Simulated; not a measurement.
## Worked example: Cd(CH3)Cl + CH2F2O → Cd(CH3)(OH) + CHClF2

Gas-phase species: Cd(CH3)Cl, singlet; CH2F2O `OC(F)F`, singlet; Cd(CH3)(OH), singlet; CHClF2 (difluorochloromethane) `FC(F)Cl`, singlet. The partners trade Cl for OH: Cd–Cl and C–OH bonds give way to Cd–OH and C–Cl.

Shapes, held fixed at every level: PBE0-D4/def2-TZVP. Flexible molecules stand in one conformer, not always the lowest. Programs: an electronic-structure code. Electronic energies: no zero-point or thermal term.

At CCSD(T)/def2-TZVPP; 1 Eh = 2625.50 kJ/mol:

```
    species  energy (Eh)
  Cd(CH3)Cl  -667.173143
     CH2F2O  -313.862338
Cd(CH3)(OH)  -283.134598
     CHClF2  -697.839238
```

**Question.** Work out ΔE of the reaction at this level.

**Answer.** 
1. Products less reactants: (-283.134598) + (-697.839238) − [(-667.173143) + (-313.862338)] = 0.061645 Eh = +161.8 kJ/mol.

Other levels give +147.8 (PBE-D4/def2-TZVPP) to +233.4 kJ/mol (HF/def2-SVP). No measured value is set beside it here. For atoms past krypton def2 sets carry core potentials with scalar relativity. Outer-core shells of Cd are correlated, in sets that cover them unevenly. The median of the other correlated levels is +174.0 kJ/mol.

Time and hardware: 23 timed runs behind this (inputs of 5 to 7 atoms) took 0.9 to 56 s of wall time each (median 2.5 s), on 2 to 4 threads of Arm Neoverse V2 (where recorded). Some hosts were shared, so the times are rough. The program was a development build.
